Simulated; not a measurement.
Consider the substitution at a C–Se bond: `FC[Se][SiH3]` + `CC(O)F` → `CC(F)OCF` + `[SiH3][SeH]`.

Isolated molecules relaxed with PBE0-D4/def2-TZVP; ΔE leaves out vibrations. CBS: MP2 limit from def2 TZ/QZ plus the TZ coupled-cluster correction, frozen cores. DFT in def2-TZVPP. For Se outer-core shells are correlated without core-valence functions, which leaves a few kJ/mol of doubt a bond. Scalar relativity is left out up to krypton. One conformer a species, not always the lowest.

```
 level  ΔE (kJ/mol)
   PBE         -0.7
r2SCAN         -6.7
```

(1) What does CCSD(T)/CBS give? (Best estimate.)

Largest T1 diagnostic among the species: 0.011.

## Answers

(1) Computed: -4.3 kJ/mol. The listed levels differ from it by 3.6, -2.4 kJ/mol.

From PBE to PBE0 (25 % exact exchange), in def2-TZVPP and without D4, ΔE moves by −4.6 kJ/mol. In def2-TZVPP, CCSD(T) changes the Hartree–Fock value by +14.9 kJ/mol (the triples alone add +2.0 kJ/mol) and MP2 changes it by +21.0 kJ/mol.

CCSD(T)/CBS has its own doubt, a few kJ/mol and more with outer-core shells, so smaller differences from it don't rank the levels.

Wall-clock times of runs on species here (6 to 12 atoms): PBE0-D4/def2-TZVPP single point (4 runs), 1.4 to 10 s each; PBE0-D4/def2-TZVP vibrational analysis (3 runs), 33 s to 3.9 min each. They ran on 2 to 4 threads of AMD EPYC 7B13 or Intel Xeon at 2.5 GHz (where recorded). Some hosts were shared, and the program was a development build.
